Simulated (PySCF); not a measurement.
HS, charge -1, singlet, at a GFN2-xTB geometry (a state made from the parent by changing its charge).

The PySCF input:
```python
from pyscf import gto, scf, tdscf

mol = gto.M(
    atom='''
S    -0.000000   -0.000000   -0.078642
H     0.000000    0.000000    1.258266
''',
    basis='aug-cc-pvdz',
    charge=-1,
    spin=0,
    verbose=3,
)

mf = scf.RHF(mol)
mf.kernel()
td = mf.TDA()
td.nstates = 5
td.singlet = False
td.kernel()
td.analyze()
```

### Question
What does this run give for the excitation energies found, lowest excitation energy found, nuclear repulsion energy?

### Answer

```json
{
  "excitation_energies_found": "3.29, 3.29, 4.71, 5.17, 5.17 eV",
  "lowest_excitation_energy_found": "3.29 eV",
  "nuclear_repulsion_energy": "6.3331 Eh"
}
```

These are triplet excitations. All of them lie above the energy that detaches an electron from the anion, as estimated from the HOMO at -0.0946 Eh. They therefore stand for a continuum cut into levels by the finite basis, not for bound excited states, and they shift as diffuse functions are added.
